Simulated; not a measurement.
GaMe2(iPr) (C5H13Ga). Total charge 0; singlet. Geometry PBE0-D4/def2-SVP.

```
atom   x (Å)   y (Å)   z (Å)
  C1  -1.264  -0.619   1.816
  C2  -1.259  -2.084  -1.275
  C3   0.732   0.687  -0.617
  C4   2.071   0.426   0.075
  C5   0.227   2.099  -0.323
 Ga6  -0.606  -0.680  -0.048
  H7  -2.225  -0.077   1.842
  H8  -0.573  -0.093   2.493
  H9  -1.455  -1.627   2.217
 H10  -0.610  -2.973  -1.179
 H11  -1.225  -1.771  -2.329
 H12  -2.283  -2.406  -1.030
 H13   0.878   0.584  -1.707
 H14   2.492  -0.562  -0.175
 H15   1.978   0.474   1.174
 H16   2.828   1.180  -0.211
 H17   0.972   2.864  -0.611
 H18  -0.703   2.336  -0.865
 H19   0.024   2.242   0.752
```

Another isomer (singlet) lies 0.06 eV lower at PBE0-D4/def2-TZVP; other spin states weren't run for this one.

Question: Estimate the orbital energies around the gap (eV) with HF/def2-TZVP, PBE-D4/def2-SVP, PBE-D4/def2-TZVP, PBE0-D4/def2-SVP, CAM-B3LYP-D4/def2-TZVP.

Answer: 
```
orbital  HF/def2-TZVP  PBE-D4/def2-SVP  PBE-D4/def2-TZVP  PBE0-D4/def2-SVP  CAM-B3LYP-D4/def2-TZVP
 HOMO−9        -14.71            -9.37             -9.47            -10.92                  -12.50
 HOMO−8        -14.56            -9.27             -9.38            -10.81                  -12.37
 HOMO−7        -14.40            -9.09             -9.20            -10.63                  -12.19
 HOMO−6        -14.37            -9.08             -9.19            -10.62                  -12.17
 HOMO−5        -14.23            -8.91             -9.01            -10.45                  -12.00
 HOMO−4        -13.70            -8.83             -8.93            -10.29                  -11.87
 HOMO−3        -12.85            -7.96             -8.03             -9.40                  -10.87
 HOMO−2        -12.70            -7.75             -7.85             -9.19                  -10.70
 HOMO−1        -10.33            -6.14             -6.22             -7.41                   -8.80
   HOMO         -9.47            -5.46             -5.55             -6.67                   -8.03
   LUMO          2.32            -1.30             -1.39             -0.50                    0.31
 LUMO+1          2.90             0.14             -0.24              0.94                    1.27
 LUMO+2          3.94             1.25              0.74              2.07                    2.26
 LUMO+3          4.17             1.56              0.96              2.40                    2.48
 LUMO+4          5.07             2.14              1.61              3.08                    3.24
 LUMO+5          5.20             2.34              1.66              3.24                    3.30
```

Timing: 5 timed runs behind this (inputs of 19 atoms) took 2 to 6.5 s of wall time each (median 3.6 s), on 4 threads of Arm Neoverse V2. Among them: PBE-D4/def2-SVP single point, 2 s; PBE0-D4/def2-SVP single point, 2.9 s; PBE-D4/def2-TZVP single point, 4.1 s; CAM-B3LYP-D4/def2-TZVP single point, 6.5 s. Launch command: `dft run in.yaml --threads 4 --pin off --events-out ev --progress --plain --max-ram 4787MiB`. The times give a sense of scale, and aren't a controlled comparison. The hosts were shared, so the times are rough. The program was a development build.
